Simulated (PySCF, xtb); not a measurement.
C₂H₅ClO₂Si, SMILES O[SiH](O)C(=C)Cl.

GFN2-xTB (xtb 6.7.1) at its own geometry gives an orbital gap of 4.41 eV and a dipole moment of 1.68 D.

Coordinates come from a PBE0-D3(BJ)/def2-SVP optimisation. The structure was generated by enumeration, and PubChem lists no compound with its InChIKey, so it may never have been made. The values are those of a single conformer.

Problem. What does PBE/def2-TZVP (PySCF) give? (Estimate from the structure and the level; the computed values follow.)

Solution. gap 4.70 eV (levels -6.43 and -1.73 eV), dipole 1.10 D.
